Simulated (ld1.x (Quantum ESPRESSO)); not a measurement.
**antimony (Sb): RRKJ pseudisation with LDA (PZ), scalar-relativistic reference atom.**

* Element: antimony
* Generator: ld1.x (Quantum ESPRESSO) 7.5
* Type: norm-conserving RRKJ (Kleinman–Bylander form)
* Functional: LDA (PZ)
* Relativity: scalar-relativistic
* Frozen core: [Kr]
* Valence charge: 15
* Reference configuration: 4d10 5s1.5 5p3.5
* Partial waves: 5p (bound): rc 1.65 bohr; 4d (bound): rc 1.30 bohr; 5s (bound): rc 1.45 bohr
* Local potential: the s channel
* Core correction: none
* rho0: 0.01

(1) Estimate the cutoffs (Ry, on a coarse ladder) from which the occupation-weighted sum of valence levels, in a spherical-Bessel basis at the reference potential, stays within 10 and 1 mRy of its value at 400 Ry.

(2) Does the potential have ghost states?

(3) Tests: 4d10 5s2 5p3; 4d10 5s2 5p2; 4d10 5s2 5p1; 4d9 5s2 5p4; 4d10 5s2 5p2.5; 4d10 5s1 5p4; 4d10 5s1 5p3. Which has the largest error in its energy relative to the reference configuration, and how large is it?

## Answers

(1) 90 Ry and 160 Ry.

(2) Ghost state, extra bound levels that the all-electron valence spectrum of the same l lacks: p at -263.3 eV. A true bound ghost makes a file unfit for plane-wave use.

(3) 4d9 5s2 5p4, with -102 meV (all-electron minus pseudo) on +26.93 eV.

Timing: the calculation behind this took 1.8 s (wall time) on one thread (processor not recorded).
